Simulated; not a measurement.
Cr(3-Clacac)3 (C15H18Cl3CrO6). Charge 0, multiplicity 4. Geometry PBE-D4/def2-SVP; atoms count from 1.

Cartesian coordinates in Å:
```
Cr 0.0093 0.0082 -0.0245
O 0.8340 -1.7567 0.1032
C 1.8373 -2.1225 0.8083
C 2.2354 -3.5719 0.6964
C 2.5596 -1.2418 1.6577
Cl 3.9052 -1.9154 2.5765
C 2.2868 0.1442 1.8101
C 3.1262 0.9898 2.7332
O 1.3431 0.7490 1.1926
H 2.1865 -4.0696 1.6863
H 3.2857 -3.6645 0.3529
H 1.5586 -4.0775 -0.0150
H 2.7570 2.0303 2.7043
H 3.0783 0.5998 3.7704
H 4.1941 0.9561 2.4364
O -1.3257 -0.7120 -1.2530
C -2.4521 -1.2555 -0.9828
C -3.2553 -1.7424 -2.1616
C -2.9509 -1.4080 0.3390
Cl -4.5297 -2.1687 0.5324
C -2.2730 -0.9898 1.5155
C -2.9028 -1.1879 2.8704
O -1.1197 -0.4353 1.5050
H -4.2455 -1.2440 -2.1952
H -3.4566 -2.8296 -2.0753
H -2.6948 -1.5343 -3.0902
H -2.2195 -0.7984 3.6457
H -3.8792 -0.6651 2.9280
H -3.1129 -2.2614 3.0529
O 1.1629 0.4397 -1.5383
C 1.2093 1.5152 -2.2301
C 2.2078 1.5374 -3.3589
C 0.3834 2.6437 -1.9784
Cl 0.5882 4.0527 -3.0182
C -0.5967 2.7188 -0.9527
C -1.4146 3.9715 -0.7692
O -0.8439 1.7594 -0.1426
H 2.9330 2.3657 -3.2254
H 1.6997 1.7214 -4.3273
H 2.7396 0.5698 -3.3887
H -2.1134 3.8255 0.0735
H -0.7567 4.8417 -0.5696
H -1.9780 4.2123 -1.6935
```

Single mean-field runs in def2-TZVP are fitted with def2-universal-jkfit.

**Question.** Estimate the Mulliken populations of the heavy atoms from the PBE0/def2-TZVP orbitals of the program.

**Answer.** 
```tsv
atom	charge (e)	spin (α − β)	d electrons
Cr1	0.41	3.14	4.38
O2	-0.35	-0.04	–
C3	0.37	0.01	–
C4	-0.38	0.00	–
C5	-0.18	0.01	–
Cl6	-0.13	0.00	–
C7	0.37	0.01	–
C8	-0.38	0.00	–
O9	-0.35	-0.04	–
O16	-0.35	-0.04	–
C17	0.37	0.01	–
C18	-0.38	0.00	–
C19	-0.18	0.01	–
Cl20	-0.13	0.00	–
C21	0.37	0.01	–
C22	-0.38	0.00	–
O23	-0.35	-0.04	–
O30	-0.35	-0.04	–
C31	0.37	0.01	–
C32	-0.38	0.00	–
C33	-0.18	0.01	–
Cl34	-0.13	0.00	–
C35	0.37	0.01	–
C36	-0.38	0.00	–
O37	-0.35	-0.04	–
```
Mulliken values depend strongly on the basis.

**Question.** Where does the spin sit?

**Answer.** Summed by element: Cr 3.14, O -0.24, C 0.08, Cl 0.01, H 0.01, of 3 unpaired in all. Largest on single atoms: Cr1 3.14, O23 -0.04, O9 -0.04.

**Question.** And the Mayer bond orders between heavy atoms (over 0.3)?

**Answer.** Cr1–O2 0.64 (1.95 Å); Cr1–O9 0.64 (1.95 Å); Cr1–O16 0.64 (1.95 Å); Cr1–O23 0.64 (1.95 Å); Cr1–O30 0.64 (1.95 Å); Cr1–O37 0.64 (1.95 Å); O2–C3 1.38 (1.28 Å); C3–C4 1.02 (1.51 Å); C3–C5 1.30 (1.42 Å); C5–Cl6 1.08 (1.76 Å); C5–C7 1.30 (1.42 Å); C7–C8 1.02 (1.51 Å); C7–O9 1.39 (1.28 Å); O16–C17 1.38 (1.28 Å); C17–C18 1.02 (1.51 Å); C17–C19 1.30 (1.42 Å); C19–Cl20 1.08 (1.76 Å); C19–C21 1.30 (1.42 Å); C21–C22 1.02 (1.51 Å); C21–O23 1.39 (1.28 Å); O30–C31 1.38 (1.28 Å); C31–C32 1.02 (1.51 Å); C31–C33 1.30 (1.42 Å); C33–Cl34 1.08 (1.76 Å); C33–C35 1.30 (1.42 Å); C35–C36 1.02 (1.51 Å); C35–O37 1.38 (1.28 Å).
